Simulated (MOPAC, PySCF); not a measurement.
C2H6I2O2Si, SMILES `O([Si](I)(I)OC)C` (C–O–Si–I torsion 180°, I–Si–O–C torsion -62°), neutral singlet in the gas phase. 

Z-matrix (Å, degrees):
```
Si
O 1 1.6310
C 2 1.4096 1 126.14
H 3 1.0986 2 107.96 1 179.45
H 3 1.1019 4 108.92 2 120.94
H 3 1.1034 4 108.62 5 118.37
O 1 1.6387 2 109.05 3 -60.12
C 7 1.4049 1 127.68 2 -179.97
H 8 1.0990 7 108.20 1 179.91
H 8 1.1035 9 108.61 7 120.90
H 8 1.1036 9 108.68 10 118.04
I 1 2.4272 2 107.45 3 179.58
I 1 2.4524 2 110.53 3 59.00
```
Charge 0, spin multiplicity 1.

All levels are single points at this geometry (PBE0-D3(BJ)/def2-SVP); Pople sets use spherical d functions. Orbital energies aren't observables, and empty levels follow the basis.

M06-2X/def2-TZVP in PySCF gives dipole (D) = 1.75.

Estimate the dipole (D) from each of these levels: B3LYP-D3(BJ)/def2-TZVP in PySCF; B3LYP/6-31G* (LANL2DZ on I) in PySCF; B3LYP/LANL2DZ in PySCF; AM1 in MOPAC; PM6 in MOPAC.


```
level                                 dipole (D)
------------------------------------  ----------
B3LYP-D3(BJ)/def2-TZVP in PySCF             1.70
B3LYP/6-31G* (LANL2DZ on I) in PySCF        2.42
B3LYP/LANL2DZ in PySCF                      2.32
AM1 in MOPAC                                2.79
PM6 in MOPAC                                2.99
```
